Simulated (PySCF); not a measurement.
Structure problem from calculated spectra and properties.

Elements present: C, F, H and Si. Monoisotopic mass: 172.0540 u.

| Property | Result |
| --- | --- |
| NMR, other nuclei | isotropic shieldings of nuclei other than C and H, by class: 387 (1 F), 379 (1 Si), 418 (1 Si) ppm [GIAO PBE0/pcSseg-1] |
| 1H NMR | chemical shifts (computed TMS as zero) by class: 5.16 (1 H), 5.14 (1 H), 3.88 (3 H), 2.60 (1 H), 2.47 (1 H), 2.25 (1 H), 2.01 (1 H), 1.94 (1 H), 1.93 (1 H), 1.89 (1 H), 1.62 (1 H) ppm [GIAO PBE0/pcSseg-1] |
| Rotational structure | rotational constants A, B, C: 1.358, 0.432, 0.352 GHz [GFN2-xTB] |
| Dipole | 2.76 D [PBE0/pcSseg-1] |
| 13C NMR | chemical shifts (computed TMS as zero) by class: 120.0 (1 C), 83.8 (1 C), 36.9 (1 C), 30.7 (1 C), 28.7 (1 C), 26.6 (1 C), 15.9 (1 C) ppm [GIAO PBE0/pcSseg-1] |

Gas-phase values; electronic properties from PySCF, density fitting. Levels stand in brackets. The structure is a single GFN2-xTB conformer in the gas phase; no vibrational or solvent corrections. Each NMR value is the plain mean over a class of atoms that symmetry, rotation or inversion makes alike.

Problem. Which formula fits the mass and the elements?

Solution. C7H13FSi2 (calculated 172.0540). No other formula that holds each of these elements comes within 0.0003 u with a fitting electron parity and a possible valence count.

Problem. Propose a structure and show how it fits.

Solution. Numbering: `[F:1][SiH2:2][C:3]#[C:4][C@H:5]([SiH3:6])[CH:7]1[CH2:8][CH2:9][CH2:10]1`. Its formula, C7H13FSi2, gives 3 degrees of unsaturation: 1 ring and 2 π bonds in the structure found. 7 carbons fall into 7 classes; from least to most shielded: alkyne carbon [C4] (120.0 ppm), alkyne carbon [C3] (83.8 ppm), four-membered-ring carbon [C7] (36.9 ppm), four-membered-ring carbon [C10] (30.7 ppm), four-membered-ring carbon [C8] (28.7 ppm), chain sp3 carbon bound to silicon [C5] (26.6 ppm), four-membered-ring carbon [C9] (15.9 ppm). Hydrogen classes from least to most shielded: 1 H on a fluorine-bound silicon, Si2 (5.16 ppm), 1 H on a fluorine-bound silicon, Si2 (5.14 ppm), 3 H on an SiH3 silicon, Si6 (3.88 ppm), 1 H on a four-membered-ring carbon, C10 (2.60 ppm), 1 H on a four-membered-ring carbon, C7 (2.47 ppm), 1 H on a four-membered-ring carbon, C8 (2.25 ppm), 1 H on a four-membered-ring carbon, C9 (2.01 ppm), 1 H on an sp3 carbon bound to silicon, C5 (1.94 ppm), 1 H on a four-membered-ring carbon, C10 (1.93 ppm), 1 H on a four-membered-ring carbon, C9 (1.89 ppm), 1 H on a four-membered-ring carbon, C8 (1.62 ppm). The other shieldings belong to: 387 ppm, silicon-bound fluorine [F1]; 379 ppm, fluorine-bound silicon [Si2]; 418 ppm, SiH3 silicon [Si6]. The optimised geometry has point group C1 and is an asymmetric top. Structure: `F[SiH2]C#C[C@H]([SiH3])C1CCC1`. Computed isomers that give other values at the same levels: `C#CCC[Si]1(CF)C[SiH2]C1` (13C chemical shifts (computed TMS as zero) by class: 90.7 (1 C), 81.7 (1 C), 76.9 (1 C), 17.6 (1 C), 15.4 (1 C), 0.3 (2 C) ppm). The assignments are read from this structure; whether some other isomer fits the data as well wasn't checked. The mirror image fits equally.

Conformer computed: `[F:1][SiH2:2][C:3]#[C:4][C@H:5]([SiH3:6])[CH:7]1[CH2:8][CH2:9][CH2:10]1`: C4–C5–C7–C8 -170°.

Run times: of two timed runs behind this (PBE0/pcSseg-1 NMR shielding; inputs of 23 atoms), the shorter took 66 s of wall time and the longer 2.3 min, on one thread of Arm Neoverse N1 or Arm Neoverse V2. The hosts were shared with other jobs, which can slow a run.
